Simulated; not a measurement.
All-electron atom: the seaborgium ion Sg3+ in [Rn] 5f14 6d1 7p2 (not the ground configuration). All-electron calculation, scalar-relativistic Kohn-Sham, PBEsol, spin-unpolarised, spherical densities, point nucleus. Program: a radial shooting solver on a logarithmic mesh with Libxc functionals.

Radial electron density D(r) = 4 pi r^2 rho(r):

r (bohr),D(r) (e/bohr)
0.001041,52.34
0.001222,61.56
0.001434,71.90
0.001683,83.29
0.001959,94.94
0.002299,107.8
0.002698,120.8
0.003141,132.8
0.003686,144.2
0.004326,153.5
0.005036,159.6
0.005909,162.5
0.006935,161.3
0.008138,156.4
0.009474,149.6
0.01112,142.3
0.01305,138.1
0.01519,139.9
0.01782,150.1
0.02092,168.4
0.02435,189.7
0.02858,209.3
0.03353,218.1
0.03935,211.8
0.04581,194.9
0.05376,177.2
0.06309,173.1
0.07345,186.5
0.08619,207.7
0.1011,215.0
0.1177,197.2
0.1382,164.0
0.1622,143.5
0.1903,149.7
0.2215,163.4
0.26,156.8
0.3051,122.1
0.3552,84.77
0.4168,64.52
0.4891,62.94
0.5694,63.14
0.6682,55.47
0.7841,42.90
0.9202,31.48
1.071,23.17
1.257,15.98
1.475,9.831
1.717,5.449
2.015,2.752
2.365,1.631
2.753,1.265
3.231,0.9847
3.792,0.6197
4.45,0.2855
5.18,0.09946
6.079,0.02252
7.133,0.003251
8.304,0.0003211

D(r) has 5 maxima, at r = 0.00610, 0.0341, 0.0980, 0.232, 0.534 bohr, and minima at 0.0136, 0.0601, 0.169, 0.455 bohr, inside which lie 1.80, 10.58, 30.36, 62.98 electrons.

The run behind this took 0.29 s (wall time) on one thread (processor not recorded).
